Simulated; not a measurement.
def2 core potentials replace the inner electrons of In.

Species: In15N15H36 rod of 6 cages (charge 0, multiplicity 1).

Level of theory: PBE-D3(BJ)/def2-SVP. No frequencies were computed at this level.

Input:
```yaml
crystal:
  periodic: [false, false, false]
  atoms:
    - { symbol: In, position_ang: [-0.764486, 1.847614, -0.711454] }
    - { symbol: N, position_ang: [-1.864442, 0.715599, 0.711334] }
    - { symbol: N, position_ang: [0.699982, 0.699978, -1.563167] }
    - { symbol: N, position_ang: [0.538344, 3.103714, 0.667496] }
    - { symbol: In, position_ang: [-3.143654, -0.567704, -0.667702] }
    - { symbol: In, position_ang: [-0.566455, -0.566445, -2.935645] }
    - { symbol: In, position_ang: [-0.729731, -0.729726, 1.650651] }
    - { symbol: In, position_ang: [1.847605, -0.764504, -0.711459] }
    - { symbol: In, position_ang: [1.740386, 1.740373, -3.076618] }
    - { symbol: In, position_ang: [1.725677, 1.725656, 1.640358] }
    - { symbol: In, position_ang: [1.600069, 4.215562, -0.793916] }
    - { symbol: N, position_ang: [-1.706878, -1.706857, -1.59143] }
    - { symbol: N, position_ang: [0.715581, -1.864451, 0.711329] }
    - { symbol: N, position_ang: [0.573547, 0.573535, 3.033418] }
    - { symbol: N, position_ang: [3.103721, 0.53831, 0.667491] }
    - { symbol: N, position_ang: [3.046394, 3.046365, -1.729765] }
    - { symbol: In, position_ang: [-0.567739, -3.143647, -0.667707] }
    - { symbol: In, position_ang: [4.215578, 1.600027, -0.793921] }
    - { symbol: N, position_ang: [-4.185797, -1.744282, 0.745428] }
    - { symbol: N, position_ang: [-1.835218, -1.835204, 3.098084] }
    - { symbol: N, position_ang: [2.977259, 2.977223, 3.042093] }
    - { symbol: N, position_ang: [2.961553, 5.396638, 0.644781] }
    - { symbol: In, position_ang: [-2.89615, -2.896116, -3.023587] }
    - { symbol: In, position_ang: [-3.232967, -3.232936, 1.870772] }
    - { symbol: In, position_ang: [4.285255, 4.285207, 1.915818] }
    - { symbol: N, position_ang: [-1.744325, -4.18578, 0.745423] }
    - { symbol: N, position_ang: [5.39667, 2.961496, 0.644777] }
    - { symbol: In, position_ang: [-5.493793, -2.98242, -0.581616] }
    - { symbol: N, position_ang: [-4.119529, -4.119483, -1.753848] }
    - { symbol: In, position_ang: [-2.982478, -5.493761, -0.58162] }
    - { symbol: H, position_ang: [-1.661341, 2.943666, -1.629363] }
    - { symbol: H, position_ang: [-2.442757, 1.246099, 1.36565] }
    - { symbol: H, position_ang: [-0.006013, 3.682223, 1.30941] }
    - { symbol: H, position_ang: [-4.030025, 0.547732, -1.574912] }
    - { symbol: H, position_ang: [0.609324, -1.54679, -3.71464] }
    - { symbol: H, position_ang: [-1.54679, 0.609347, -3.714635] }
    - { symbol: H, position_ang: [2.943646, -1.661369, -1.629371] }
    - { symbol: H, position_ang: [2.925281, 0.746901, -3.791271] }
    - { symbol: H, position_ang: [0.746925, 2.92528, -3.791267] }
    - { symbol: H, position_ang: [0.675453, 5.317113, -1.646584] }
    - { symbol: H, position_ang: [1.246076, -2.442773, 1.365643] }
    - { symbol: H, position_ang: [-0.008555, 1.148696, 3.640963] }
    - { symbol: H, position_ang: [1.148703, -0.008573, 3.640961] }
    - { symbol: H, position_ang: [3.682225, -0.006054, 1.309403] }
    - { symbol: H, position_ang: [3.606018, 3.605985, -2.374029] }
    - { symbol: H, position_ang: [0.547687, -4.030028, -1.57492] }
    - { symbol: H, position_ang: [5.317118, 0.6754, -1.646592] }
    - { symbol: H, position_ang: [-4.820851, -1.19, 1.325612] }
    - { symbol: H, position_ang: [-2.399947, -1.241725, 3.703485] }
    - { symbol: H, position_ang: [-1.241744, -2.39994, 3.703483] }
    - { symbol: H, position_ang: [2.37254, 3.523817, 3.655849] }
    - { symbol: H, position_ang: [3.523848, 2.372497, 3.655847] }
    - { symbol: H, position_ang: [2.373828, 6.025248, 1.194383] }
    - { symbol: H, position_ang: [3.518333, 6.005388, 0.043684] }
    - { symbol: H, position_ang: [-1.742283, -3.886678, -3.798112] }
    - { symbol: H, position_ang: [-3.886702, -1.742235, -3.798107] }
    - { symbol: H, position_ang: [-4.085921, -4.085884, 3.034064] }
    - { symbol: H, position_ang: [5.231394, 5.231334, 2.925601] }
    - { symbol: H, position_ang: [-1.190048, -4.82084, 1.325606] }
    - { symbol: H, position_ang: [6.025275, 2.373763, 1.194376] }
    - { symbol: H, position_ang: [6.005425, 3.51827, 0.043679] }
    - { symbol: H, position_ang: [-6.268417, -1.811073, -1.542879] }
    - { symbol: H, position_ang: [-6.260144, -4.004157, 0.557125] }
    - { symbol: H, position_ang: [-4.687578, -4.687524, -2.388574] }
    - { symbol: H, position_ang: [-1.811142, -6.268395, -1.542886] }
    - { symbol: H, position_ang: [-4.004221, -6.260103, 0.557121] }
basis:
  gaussian: { orbitals: def2-svp }
hamiltonian:
  xc: pbe
  dispersion: d3bj
relax:
  max_steps: 150
  f_tol: 0.02
scf:
  lower_state_search: "off"
```

Output:

```
[...]
these checks for a lower state are left out or cut short: stability, starts, cluster_reference, orbital_swaps, neighbouring_geometries, increment
9408 factors; their error is unknown
mean field evaluation 1: about -100375.5239 eV, gradient 2.5e2 eV
mean field evaluation 2: about -99553.4048 eV, gradient 5.4e2 eV
mean field evaluation 4: about -100490.4946 eV, gradient 7.5e1 eV
mean field evaluation 8: about -100507.2751 eV, gradient 7.8e0 eV
mean field evaluation 16: about -100507.4430 eV, gradient 2.5e-2 eV
mean field evaluation 32: about -100507.2233 eV, gradient 1.8e-5 eV
mean field -100507.22326877 eV, -3693.5723288844 hartree, gradient 6.9e-6 eV, S^2 0.000000; 0 other end points of the search recorded, 0 dependent functions left out
reference -100507.22342312 eV, -3693.5723345569 hartree; 228, 228 occupied and 552, 552 virtual orbitals, 9408 factors
relax step   1: F+E_penalty+E_count = -100511.31157027 eV  Δ(F+E_penalty+E_count) = +0.000e0 eV  max|allowed force component| = 1.309e0 eV/Å  Δτ_max = 0.0000 Å  (31 SCF iters, accepted)
these checks for a lower state are left out or cut short: stability, starts, cluster_reference, orbital_swaps, neighbouring_geometries, increment
9408 factors; their error is unknown
mean field -100509.02556123 eV, -3693.6385619106 hartree, gradient 1.4e-6 eV, S^2 0.000000; 0 other end points of the search recorded, 0 dependent functions left out
reference -100509.02571598 eV, -3693.6385675979 hartree; 228, 228 occupied and 552, 552 virtual orbitals, 9408 factors
relax step   2: F+E_penalty+E_count = -100512.94053859 eV  Δ(F+E_penalty+E_count) = -1.629e0 eV  max|allowed force component| = 3.811e-1 eV/Å  Δτ_max = 0.1945 Å  (30 SCF iters, accepted)
these checks for a lower state are left out or cut short: stability, starts, cluster_reference, orbital_swaps, neighbouring_geometries, increment
9408 factors; their error is unknown
mean field -100509.47533160 eV, -3693.6550906671 hartree, gradient 1.5e-6 eV, S^2 0.000000; 0 other end points of the search recorded, 0 dependent functions left out
reference -100509.47549087 eV, -3693.6550965201 hartree; 228, 228 occupied and 552, 552 virtual orbitals, 9408 factors
relax step   3: F+E_penalty+E_count = -100513.30829314 eV  Δ(F+E_penalty+E_count) = -3.678e-1 eV  max|allowed force component| = 2.210e-1 eV/Å  Δτ_max = 0.1921 Å  (24 SCF iters, accepted)
these checks for a lower state are left out or cut short: stability, starts, cluster_reference, orbital_swaps, neighbouring_geometries, increment
9408 factors; their error is unknown
mean field -100509.64604000 eV, -3693.6613640851 hartree, gradient 1.7e-6 eV, S^2 0.000000; 0 other end points of the search recorded, 0 dependent functions left out
reference -100509.64620042 eV, -3693.6613699802 hartree; 228, 228 occupied and 552, 552 virtual orbitals, 9408 factors
relax step   4: F+E_penalty+E_count = -100513.43474725 eV  Δ(F+E_penalty+E_count) = -1.265e-1 eV  max|allowed force component| = 1.612e-1 eV/Å  Δτ_max = 0.2000 Å  (23 SCF iters, accepted)
these checks for a lower state are left out or cut short: stability, starts, cluster_reference, orbital_swaps, neighbouring_geometries, increment
9408 factors; their error is unknown
mean field evaluation 64: about -100509.7129 eV, gradient 1.9e-3 eV
mean field -100509.71292916 eV, -3693.6638222165 hartree, gradient 2.3e-6 eV, S^2 0.000000; 0 other end points of the search recorded, 0 dependent functions left out
reference -100509.71309054 eV, -3693.6638281469 hartree; 228, 228 occupied and 552, 552 virtual orbitals, 9408 factors
relax step   5: F+E_penalty+E_count = -100513.47726166 eV  Δ(F+E_penalty+E_count) = -4.251e-2 eV  max|allowed force component| = 7.883e-2 eV/Å  Δτ_max = 0.0949 Å  (23 SCF iters, accepted)
these checks for a lower state are left out or cut short: stability, starts, cluster_reference, orbital_swaps, neighbouring_geometries, increment
9408 factors; their error is unknown
mean field -100509.72844025 eV, -3693.6643922385 hartree, gradient 1.4e-6 eV, S^2 0.000000; 0 other end points of the search recorded, 0 dependent functions left out
reference -100509.72860183 eV, -3693.6643981764 hartree; 228, 228 occupied and 552, 552 virtual orbitals, 9408 factors
relax step   6: F+E_penalty+E_count = -100513.48674706 eV  Δ(F+E_penalty+E_count) = -9.485e-3 eV  max|allowed force component| = 3.172e-2 eV/Å  Δτ_max = 0.0400 Å  (23 SCF iters, accepted)
these checks for a lower state are left out or cut short: stability, starts, cluster_reference, orbital_swaps, neighbouring_geometries, increment
9408 factors; their error is unknown
mean field -100509.73018984 eV, -3693.6644565347 hartree, gradient 1.6e-6 eV, S^2 0.000000; 0 other end points of the search recorded, 0 dependent functions left out
reference -100509.73035137 eV, -3693.6644624709 hartree; 228, 228 occupied and 552, 552 virtual orbitals, 9408 factors
relax step   7: F+E_penalty+E_count = -100513.48923048 eV  Δ(F+E_penalty+E_count) = -2.483e-3 eV  max|allowed force component| = 1.932e-2 eV/Å  Δτ_max = 0.0299 Å  (24 SCF iters, accepted)
these checks for a lower state are left out or cut short: stability, starts, cluster_reference, orbital_swaps, neighbouring_geometries, increment
9408 factors; their error is unknown
mean field -100509.72937538 eV, -3693.6644266036 hartree, gradient 1.6e-6 eV, S^2 0.000000; 0 other end points of the search recorded, 0 dependent functions left out
reference -100509.72953681 eV, -3693.6644325362 hartree; 228, 228 occupied and 552, 552 virtual orbitals, 9408 factors
relax step   8: F+E_penalty+E_count = -100513.49037927 eV  Δ(F+E_penalty+E_count) = -1.149e-3 eV  max|allowed force component| = 1.346e-2 eV/Å  Δτ_max = 0.0323 Å  (24 SCF iters, accepted)
these checks for a lower state are left out or cut short: stability, starts, cluster_reference, orbital_swaps, neighbouring_geometries, increment
9408 factors; their error is unknown
mean field evaluation 96: about -100509.7293 eV, gradient 1.9e-3 eV
mean field -100509.72932250 eV, -3693.6644246605 hartree, gradient 1.6e-6 eV, S^2 0.000000; 0 other end points of the search recorded, 0 dependent functions left out
reference -100509.72948393 eV, -3693.6644305930 hartree; 228, 228 occupied and 552, 552 virtual orbitals, 9408 factors
relax step   9: F+E_penalty+E_count = -100513.49090953 eV  Δ(F+E_penalty+E_count) = -5.303e-4 eV  max|allowed force component| = 1.031e-2 eV/Å  Δτ_max = 0.0217 Å  (24 SCF iters, accepted)
Total energy: -100513.49107096 eV, -3693.8026663665 hartree
Atom 0 at    -0.738416     1.908315    -0.834203 Å, force     0.002640     0.001669     0.000376 eV/Å
Atom 1 at    -1.841531     0.625601     0.565211 Å, force    -0.001241    -0.007828    -0.004364 eV/Å
Atom 2 at     0.651059     0.651055    -1.842516 Å, force     0.000881     0.000881    -0.000069 eV/Å
Atom 3 at     0.673737     3.156338     0.563854 Å, force     0.001684    -0.009094    -0.006202 eV/Å
Atom 4 at    -3.272056    -0.662155    -0.763781 Å, force     0.005467     0.002770     0.001750 eV/Å
Atom 5 at    -0.678400    -0.678386    -3.235731 Å, force    -0.003221    -0.003221    -0.005213 eV/Å
Atom 6 at    -0.700836    -0.700833     1.734765 Å, force     0.003103     0.003103    -0.005701 eV/Å
Atom 7 at     1.908307    -0.738435    -0.834207 Å, force     0.001669     0.002640     0.000376 eV/Å
Atom 8 at     1.845960     1.845947    -3.241638 Å, force     0.001147     0.001147    -0.008814 eV/Å
Atom 9 at     1.862717     1.862695     1.732924 Å, force     0.004763     0.004763    -0.002673 eV/Å
Atom 10 at     1.808218     4.483210    -0.734360 Å, force     0.001620     0.006638     0.000200 eV/Å
Atom 11 at    -1.884147    -1.884125    -1.832262 Å, force    -0.004497    -0.004497    -0.000238 eV/Å
Atom 12 at     0.625584    -1.841540     0.565206 Å, force    -0.007828    -0.001241    -0.004364 eV/Å
Atom 13 at     0.631613     0.631602     3.072904 Å, force    -0.002501    -0.002501    -0.002248 eV/Å
Atom 14 at     3.156347     0.673703     0.563850 Å, force    -0.009094     0.001684    -0.006202 eV/Å
Atom 15 at     3.142913     3.142883    -1.731176 Å, force    -0.004540    -0.004540     0.004707 eV/Å
Atom 16 at    -0.662190    -3.272048    -0.763785 Å, force     0.002770     0.005467     0.001750 eV/Å
Atom 17 at     4.483228     1.808173    -0.734365 Å, force     0.006638     0.001620     0.000200 eV/Å
Atom 18 at    -4.309278    -1.934392     0.682088 Å, force    -0.005709     0.002632    -0.008298 eV/Å
Atom 19 at    -1.859152    -1.859139     3.149421 Å, force    -0.010312    -0.010312     0.002682 eV/Å
Atom 20 at     3.116316     3.116278     3.148124 Å, force    -0.006555    -0.006555    -0.006668 eV/Å
Atom 21 at     3.183745     5.579842     0.802605 Å, force    -0.001674    -0.006473    -0.003379 eV/Å
Atom 22 at    -3.184833    -3.184792    -3.192234 Å, force     0.004950     0.004950    -0.002726 eV/Å
Atom 23 at    -3.311178    -3.311146     1.984229 Å, force     0.001185     0.001185    -0.001581 eV/Å
Atom 24 at     4.526952     4.526901     2.167749 Å, force     0.007784     0.007784     0.002262 eV/Å
Atom 25 at    -1.934436    -4.309258     0.682084 Å, force     0.002632    -0.005709    -0.008298 eV/Å
Atom 26 at     5.579877     3.183685     0.802601 Å, force    -0.006473    -0.001674    -0.003379 eV/Å
Atom 27 at    -5.817993    -3.189918    -0.521870 Å, force    -0.002030    -0.002906    -0.001641 eV/Å
Atom 28 at    -4.349384    -4.349336    -1.686098 Å, force     0.003435     0.003435     0.004802 eV/Å
Atom 29 at    -3.189981    -5.817959    -0.521873 Å, force    -0.002906    -0.002030    -0.001641 eV/Å
Atom 30 at    -1.683956     3.183609    -1.535429 Å, force    -0.000974     0.001379    -0.001972 eV/Å
Atom 31 at    -2.472167     1.204599     1.144355 Å, force    -0.005973     0.006466     0.008017 eV/Å
Atom 32 at     0.040105     3.719855     1.154802 Å, force    -0.007402     0.007969     0.006929 eV/Å
Atom 33 at    -4.271284     0.575232    -1.467282 Å, force    -0.004389     0.000707    -0.001798 eV/Å
Atom 34 at     0.541576    -1.691105    -3.978469 Å, force     0.001259     0.000920     0.002516 eV/Å
Atom 35 at    -1.691107     0.541601    -3.978466 Å, force     0.000920     0.001259     0.002516 eV/Å
Atom 36 at     3.183590    -1.683986    -1.535438 Å, force     0.001379    -0.000974    -0.001972 eV/Å
Atom 37 at     3.136765     0.898457    -3.941633 Å, force     0.000330     0.000149     0.002259 eV/Å
Atom 38 at     0.898484     3.136764    -3.941629 Å, force     0.000149     0.000330     0.002259 eV/Å
Atom 39 at     1.016692     5.822112    -1.493664 Å, force     0.001853    -0.000178     0.000329 eV/Å
Atom 40 at     1.204576    -2.472182     1.144349 Å, force     0.006466    -0.005973     0.008017 eV/Å
Atom 41 at     0.042736     1.205973     3.694657 Å, force    -0.000142     0.001346     0.002772 eV/Å
Atom 42 at     1.205978     0.042714     3.694654 Å, force     0.001346    -0.000142     0.002772 eV/Å
Atom 43 at     3.719858     0.040065     1.154796 Å, force     0.007968    -0.007402     0.006929 eV/Å
Atom 44 at     3.695231     3.695198    -2.409218 Å, force     0.003736     0.003736    -0.005855 eV/Å
Atom 45 at     0.575185    -4.271288    -1.467291 Å, force     0.000707    -0.004389    -0.001798 eV/Å
Atom 46 at     5.822120     1.016634    -1.493672 Å, force    -0.000178     0.001853     0.000329 eV/Å
Atom 47 at    -4.931813    -1.329915     1.244615 Å, force    -0.001163     0.001273     0.002269 eV/Å
Atom 48 at    -2.434581    -1.273208     3.772056 Å, force     0.001401     0.003166     0.002221 eV/Å
Atom 49 at    -1.273226    -2.434571     3.772057 Å, force     0.003166     0.001401     0.002221 eV/Å
Atom 50 at     2.495509     3.648196     3.777941 Å, force    -0.001020    -0.000780     0.003176 eV/Å
Atom 51 at     3.648230     2.495464     3.777939 Å, force    -0.000780    -0.001020     0.003176 eV/Å
Atom 52 at     2.570686     6.211418     1.342291 Å, force    -0.001648     0.004267     0.004108 eV/Å
Atom 53 at     3.748172     6.228040     0.229802 Å, force     0.001871     0.004446    -0.001966 eV/Å
Atom 54 at    -2.065267    -4.283006    -3.976091 Å, force     0.000298    -0.002112     0.000154 eV/Å
Atom 55 at    -4.283036    -2.065214    -3.976089 Å, force    -0.002112     0.000298     0.000154 eV/Å
Atom 56 at    -4.078431    -4.078396     3.341251 Å, force    -0.000919    -0.000919     0.003447 eV/Å
Atom 57 at     5.457350     5.457287     3.301283 Å, force    -0.001854    -0.001854    -0.001761 eV/Å
Atom 58 at    -1.329965    -4.931801     1.244609 Å, force     0.001273    -0.001163     0.002269 eV/Å
Atom 59 at     6.211448     2.570619     1.342285 Å, force     0.004267    -0.001648     0.004108 eV/Å
Atom 60 at     6.228080     3.748107     0.229798 Å, force     0.004446     0.001871    -0.001966 eV/Å
Atom 61 at    -6.664045    -2.032586    -1.527312 Å, force     0.001836    -0.000941     0.001638 eV/Å
Atom 62 at    -6.552309    -4.199605     0.716235 Å, force    -0.000742    -0.000229     0.003438 eV/Å
Atom 63 at    -4.943015    -4.942960    -2.294918 Å, force     0.002006     0.002006     0.000579 eV/Å
Atom 64 at    -2.032659    -6.664020    -1.527321 Å, force    -0.000941     0.001836     0.001638 eV/Å
Atom 65 at    -4.199674    -6.552266     0.716232 Å, force    -0.000229    -0.000742     0.003438 eV/Å
Dipole moment:     3.943717     3.943668     4.238263 e Å
Checks for a lower state left out: stability, starts, cluster_reference, orbital_swaps, neighbouring_geometries, increment
```

Cost: around 20 core-minutes (rough).
